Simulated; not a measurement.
input.yaml

```yaml
crystal:
  periodic: [false, false, false]
  atoms:
    - { symbol: Si, position_ang: [-0.369045, -0.675222, 0.46478] }
    - { symbol: "N", position_ang: [1.168363, 0.281113, 1.100298] }
    - { symbol: H, position_ang: [-1.035437, -0.662602, 1.819141] }
    - { symbol: H, position_ang: [0.008534, -2.085907, 0.263867] }
    - { symbol: C, position_ang: [-1.577026, 0.237624, -0.646817] }
    - { symbol: H, position_ang: [1.809098, 0.194079, 0.235834] }
    - { symbol: S, position_ang: [1.575076, -0.478521, -1.691916] }
    - { symbol: H, position_ang: [0.972632, 1.267901, 1.288368] }
    - { symbol: H, position_ang: [1.579254, -0.127304, 1.945201] }
    - { symbol: H, position_ang: [-2.602186, 0.035605, -0.312078] }
    - { symbol: H, position_ang: [-1.417912, 1.321201, -0.583695] }
    - { symbol: H, position_ang: [-1.445512, -0.06354, -1.686874] }
    - { symbol: H, position_ang: [1.33416, 0.755774, -2.196009] }
basis:
  gaussian: { orbitals: "6-31G*" }
hamiltonian:
  xc: b3lyp
md:
  timestep: 0.5
  n_steps: 200
  ensemble: nve
  temperature: 300.0
  initial_velocities: maxwell_boltzmann
  seed: 6275
```

Launched with:

```bash
$ dft run input.yaml --threads 2 --pin off --max-ram 3072MiB --backend cpu --events-out ev --progress --plain --runs-dir out
```

Hardware: 2 threads of Intel(R) Xeon(R) Platinum 8375C CPU @ 2.90GHz (Ice Lake), with other jobs on the host.

Problem. Roughly how long does this run take, and how much memory?

Solution. 8.9 min, with a peak of 0.2 GiB, for 201 ionic steps.
